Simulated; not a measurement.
Program: an electronic-structure code. Geometries: PBE0-D4/def2-TZVP. ΔE: electronic, gas phase. CCSD(T)/CBS is the MP2 limit (def2-TZVPP, def2-QZVPP) plus CCSD(T) − MP2 in def2-TZVPP, frozen cores. DFT in def2-TZVPP. B3LYP here is the variant with VWN-RPA as its local correlation; programs differ in this. def2 core potentials past Kr. For Te outer-core shells are correlated without core-valence functions, which leaves a few kJ/mol of doubt a bond. One conformer a species, not always the lowest.

Reaction (redistribution): `[SiH3]C[SiH2][TeH]` + `BC#CF` → `B[SiH2]C[SiH3]` + `FC#C[TeH]`

```tsv
level	ΔE (kJ/mol)	difference from CCSD(T)/CBS
PBE-D4	180.5	3.2
r2SCAN-D4	186.1	8.8
PBE0-D4	182.0	4.7
B3LYP-D4	181.9	4.6
ωB97X-V	171.5	-5.8
PBE	176.3	-1.0
r2SCAN	185.1	7.8
PBE0	178.0	0.7
B3LYP	174.9	-2.4
CCSD/def2-TZVPP	168.1	-9.2
CCSD(T)/def2-TZVPP	169.6	-7.7
HF/def2-QZVPP	174.1	-3.2
MP2/def2-QZVPP	185.7	8.4
SCS-MP2/def2-QZVPP	176.7	-0.6
HF/CBS(def2)	174.0	-3.3
MP2/CBS(def2)	189.2	11.9
CCSD(T)/CBS	177.3	0
```

Largest T1 diagnostic among the species: 0.014.

The D4 term adds +7.0 kJ/mol with B3LYP and +3.9 kJ/mol with PBE0; it sums over pairs of atoms, weighted by their polarisabilities, and B3LYP, whose exchange is more repulsive, gets the larger term.

CCSD(T)/CBS has its own doubt, a few kJ/mol and more with outer-core shells, so smaller differences from it don't rank the levels.

Wall-clock times of runs on species here (5 to 13 atoms): PBE-D4/def2-TZVPP single point (4 runs), 1.4 to 4 s each; r2SCAN-D4/def2-TZVPP single point (4 runs), 2.8 to 7 s each; MP2/def2-QZVPP single point (4 runs), 7.5 to 64 s each; CCSD(T)/def2-TZVPP single point (4 runs), 17 s to 7.2 min each. They ran on 2 to 4 threads of AMD EPYC 7R13 or Arm Neoverse V1. The hosts were shared with other jobs. The program was a development build.
